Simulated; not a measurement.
Input (HF/def2-TZVP):

Input:
```yaml
crystal:
  periodic: [false, false, false]
  atoms:
    - {symbol: O, position_ang: [-1.44519553, 0.09522087, -0.08145760]}
    - {symbol: Si, position_ang: [0.08755461, 0.00914778, -0.00119263]}
    - {symbol: O, position_ang: [1.56144574, -0.19888809, 0.12744914]}
    - {symbol: H, position_ang: [-2.15576622, 0.70126888, -0.35123545]}
basis:
  gaussian:
    orbitals: def2-TZVP
hamiltonian:
  xc: {name: HF}
total_charge: 1
relax: {f_tol: 0.003, max_steps: 100}
```

End of the output:

```
reference -11946.10185043 eV, -439.0111456448 hartree; 15, 15 occupied and 90, 90 virtual orbitals, 716 factors
relax step  11: F+E_penalty+E_count = -11946.10185043 eV  Δ(F+E_penalty+E_count) = -4.034e-6 eV  max|allowed force component| = 8.676e-4 eV/Å  Δτ_max = 0.0026 Å  (35 SCF iters, accepted)
integrals: 0.02 GiB planned
716 factors; their error is unknown
mean field: 0.17 GiB planned
mean field evaluation 96: about -11945.8818 eV, gradient 2.3e0 eV
mean field -11946.10185043 eV, -439.0111456448 hartree, gradient 2.6e-5 eV, S^2 0.000000; 1 other end points of the search recorded, 0 dependent functions left out
the calculation of the forces begins
reference -11946.10185043 eV, -439.0111456448 hartree; 15, 15 occupied and 90, 90 virtual orbitals, 716 factors
Total energy: -11946.10185043 eV, -439.0111456448 hartree
Atom 0 at    -1.355552     0.258495    -0.145903 Å, force     0.000070     0.000102    -0.000040 eV/Å
Atom 1 at     0.106748     0.016516    -0.003657 Å, force     0.000780    -0.000125     0.000074 eV/Å
Atom 2 at     1.532839    -0.246108     0.146009 Å, force     0.000018    -0.000072     0.000030 eV/Å
Atom 3 at    -2.235997     0.577847    -0.302885 Å, force    -0.000868     0.000095    -0.000065 eV/Å
Dipole moment:    -1.162616     0.292280    -0.154129 e Å
```
